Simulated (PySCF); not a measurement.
C$_{3}$H$_{11}$AlO, triplet, geometry from GFN2-xTB (such geometries of metal compounds can be far from the true shape) (a higher spin typed on purpose: for a closed-shell molecule this is an excited state).

The PySCF input:
```python
from pyscf import gto, scf, dft

mol = gto.Mole()
mol.atom = '''
    Al    0.058149   -0.688594   -0.144832
    C     1.270967    0.878045   -1.064865
    H     2.330773    0.747483   -0.896085
    H     0.947658    1.858684   -0.730408
    H     1.032544    0.738046   -2.111705
    C     1.499795   -0.217814    1.471345
    H     1.717035    0.808340    1.762916
    H     2.420585   -0.721530    1.191382
    H     1.041167   -0.752127    2.303607
    C    -1.490032   -0.300498   -1.496626
    H    -1.759232    0.740690   -1.720394
    H    -2.411210   -0.809938   -1.187494
    H    -1.201686   -0.755218   -2.449185
    O    -1.199801    0.406479    1.193259
    H    -1.971861    0.759030    0.741048
    H    -0.987683    0.928024    1.973936
'''
mol.basis = '6-31g*'
mol.charge = 0
mol.spin = 2
mol.verbose = 5
mol.build()

mf = dft.UKS(mol)
mf.xc = 'pbe'
mf.disp = 'd3zero'
mf = mf.density_fit(auxbasis='def2-universal-jkfit')
mf.kernel()
```

Task: What does this run give for the <S^2>, Mulliken (on the basis functions themselves) charges in atom order, nuclear repulsion energy, dipole moment?

Result: 
The <S^2> comes out as 2.004 and the Mulliken (on the basis functions themselves) charges in atom order is Al1 0.37, C2 -0.62, H3 0.18, H4 0.18, H5 0.19, C6 -0.67, H7 0.15, H8 0.19, H9 0.17, C10 -0.75, H11 0.13, H12 0.15, H13 0.17, O14 -0.72, H15 0.44, H16 0.43. The nuclear repulsion energy is 231.4618 Eh and the dipole moment comes out as 4.52 D.

These values belong to the state on which the SCF converged, which isn't shown to be the lowest.
